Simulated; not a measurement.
Results of a calculation; reference values are marked as such.
Ge III, configuration [Ar] 3d10 4s2. Level of theory: scalar-relativistic Kohn-Sham, PBE, spin-polarised, spherical densities, point nucleus (a radial shooting solver on a logarithmic mesh with Libxc functionals).

Local quantities along the radius. ELF = 1/(1 + alpha^2) is the electron localisation function; alpha = (tau - tau_W)/tau_unif compares the Pauli kinetic energy density with that of the uniform gas (summed over spins); 4 pi r^2 rho is in e/bohr. tau is taken from the large components.

r (bohr)    ELF    alpha  4 pi r^2 rho
0.00308   1.000  0.01917         2.541
0.004043  1.000  0.02046         4.054
0.005307  0.999  0.02256         6.345
0.00691   0.999  0.02579         9.568
0.009071  0.999  0.03109         14.14
0.01191   0.998  0.03994         20.04
0.01563   0.997  0.05564         26.85
0.02035   0.993  0.08464         33.31
0.02671   0.979   0.1476         38.11
0.03506   0.920   0.2953         39.22
0.04565   0.712   0.6362         36.52
0.05992   0.381    1.274         32.55
0.07865   0.298    1.534         32.39
0.1032    0.511   0.9787         38.43
0.1344    0.750   0.5780         45.09
0.1764    0.788   0.5184         43.32
0.2316    0.532   0.9387         31.90
0.3016    0.231    1.826         23.25
0.3958    0.432    1.147         25.10
0.5196    0.735   0.6007         28.77
0.682     0.759   0.5632         23.49
0.8881    0.588   0.8365         13.40
1.166     0.287    1.576         5.920
1.53      0.215    1.911         2.772
1.992     0.444    1.119         1.480
2.615     0.753   0.5723        0.6012
3.432     0.865   0.3957        0.1398
4.505     0.846   0.4265       0.01469
5.867     0.621   0.7807     0.0006029

On this mesh the ELF has minima near r = 0.079, 0.30, 1.3 bohr, which separate the shells, and maxima near 0.15 (0.80), 0.60 (0.77), 3.9 (0.87).

The run behind this took 0.26 s of wall time on one thread (processor not recorded).
